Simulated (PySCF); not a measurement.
Cu, doublet.

Here is a job for PySCF.
```python
from pyscf import gto, scf, dft

mol = gto.Mole()
mol.atom = '''
    Cu    0.00000000    0.00000000    0.00000000
'''
mol.basis = 'cc-pvtz'
mol.spin = 1
mol.verbose = 4
mol.build()

mf = dft.UKS(mol)
mf.xc = 'wb97m_v'
mf = mf.density_fit(auxbasis='def2-universal-jkfit')
mf.kernel()
```

**Question.** What is the computed number of basis functions (PySCF with DF-WB97M-V/cc-pVTZ)?

**Answer.** 68

**Question.** Predict the total energy from DF-WB97M-V/cc-pVTZ.

**Answer.** -1640.4334 Eh

These values belong to the state on which the SCF converged, which isn't shown to be the lowest.
